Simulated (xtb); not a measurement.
xtb input:

```bash
xtb mol.xyz --gfn 2 --sp --chrg 0 --uhf 1
```
mol.xyz:
```
3

Lu     0.18190811     0.11300637     0.04188786
F     -1.11846589     0.59716403    -1.23764703
F     -0.31658702    -1.48865873     0.90719835
```

What final total energy does it print?

-10.54780 Eh (GFN2-xTB).
